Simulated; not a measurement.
The numbers below are computed, except where a source is named.
Valence configurations of Pa III (all share [Rn]). Code: a radial shooting solver on a logarithmic mesh with Libxc functionals. Model: scalar-relativistic Kohn-Sham, r2SCAN, spin-polarised, spherical densities, finite nucleus; open shells are filled with parallel spins first (spin-orbit coupling, left out, can overturn this in heavy ions); meta-GGA in the generalised Kohn-Sham scheme; Fermi nuclear charge, rms radius 5.6995 fm. Energies are relative to 5f2 6d1; eigenvalues in eV for spin up.

valence	E (eV)	moment (Bohr magnetons)	e(5f)	e(6d)	e(7p)	e(7s)
5f3	-0.442	3	-12.582	-	-	-
5f2 7s1	-0.393	3	-16.821	-	-	-15.891
5f2 6d1	0.000	3	-15.317	-14.261	-	-
5f1 6d1 7s1	1.992	3	-19.894	-16.772	-	-16.815
5f1.5 6d1 7p0.5	3.217	3	-18.184	-15.906	-10.944	-
5f0.5 6d1.5 7s1	3.787	3	-21.467	-17.516	-	-17.223
5f2 7p1	4.450	3	-18.011	-	-11.564	-
6d3	5.232	3	-	-17.081	-	-
6d2 7s1	6.007	3	-	-18.242	-	-17.597
5f1 7s1 7p1	7.570	3	-22.677	-	-12.806	-18.289

NIST lists [Rn] 5f2 6d1 as the ground configuration; this level of theory puts 5f3 lower, by 0.442 eV. The energies are those of spherical high-spin densities, not of single terms.

Cost: 10 timed runs behind this needed 0.28 to 0.33 s of wall time each (median 0.31 s), on one thread (processor not recorded).
